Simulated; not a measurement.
Neutral platinum, 78 electrons, occupied as [Kr] 4d10 4f14 5s2 5p5 5d10 6s1 (not the ground configuration).

Calculated with a radial shooting solver on a logarithmic mesh with Libxc functionals: scalar-relativistic Kohn-Sham, LDA (Slater exchange, Perdew-Wang correlation), spin-polarised, spherical densities, point nucleus; open shells are filled with parallel spins first (spin-orbit coupling, left out, can overturn this in heavy ions).

Energy parts (hartree):
| part | energy |
|---|---|
| total | -18401.4061 |
| kinetic | 20522.6703 |
| electron-nucleus | -45735.6422 |
| Hartree | 7155.3592 |
| exchange-correlation | -343.7934 |

Orbitals (lengths in bohr, moments of r in powers of bohr; <r^-3> diverges for s and p1/2; r(max) is where P^2 peaks):
orbital  occ.  eigenvalue (hartree)   r(max)       <r^4>  <r^-3>      <r>
1s up       1             -2880.381  0.01062   4.523e-07       -  0.01715
1s down     1             -2880.375  0.01062   4.523e-07       -  0.01715
2s up       1             -506.1326  0.06125  0.00006665       -  0.07238
2s down     1             -506.1291  0.06125  0.00006665       -  0.07238
2p up       3             -438.7833  0.05060  0.00005369   24230  0.06524
2p down     3             -438.7787  0.05060  0.00005369   24230  0.06524
3s up       1             -118.9470   0.1727    0.002420       -   0.1872
3s down     1             -118.9433   0.1727    0.002420       -   0.1872
3p up       3             -99.33872   0.1718    0.002646    5512   0.1883
3p down     3             -99.33462   0.1718    0.002646    5512   0.1883
3d up       5             -78.04962   0.1398    0.002034   689.9   0.1705
3d down     5             -78.04562   0.1398    0.002034   689.9   0.1705
4s up       1             -25.61270   0.3899     0.05480       -   0.4153
4s down     1             -25.60607   0.3899     0.05477       -   0.4153
4p up       3             -19.18086   0.4101     0.07327    1320   0.4422
4p down     3             -19.17360   0.4101     0.07320    1320   0.4421
4d up       5             -11.37152   0.4182      0.1025   143.8   0.4684
4d down     5             -11.36291   0.4182      0.1023   143.9   0.4683
4f up       7              -2.68695   0.3843      0.2193   27.19   0.5156
4f down     7              -2.67532   0.3842      0.2175   27.25   0.5148
5s up       1              -3.83607   0.8666       1.484       -   0.9482
5s down     1              -3.80274   0.8662       1.485       -   0.9481
5p up       3              -2.13646   0.9736       2.834   221.6    1.097
5p down     2              -2.10323   0.9735       2.846   221.3    1.098
5d up       5              -0.27237    1.247       22.64   12.24    1.653
5d down     5              -0.24387    1.250       23.69   12.10    1.663
6s up       1              -0.23116    2.352       146.9       -    2.861
6s down     0              -0.20856    2.355       158.4       -    2.895

The highest occupied level is 6s up at -6.290 eV. Summed over all electrons, <r^2> = 61.02 bohr^2, which gives a Langevin (diamagnetic) susceptibility term of -48.3 x 10^-6 cm^3/mol.

Run time: the run behind this needed 0.47 s of wall time on one thread (processor not recorded).
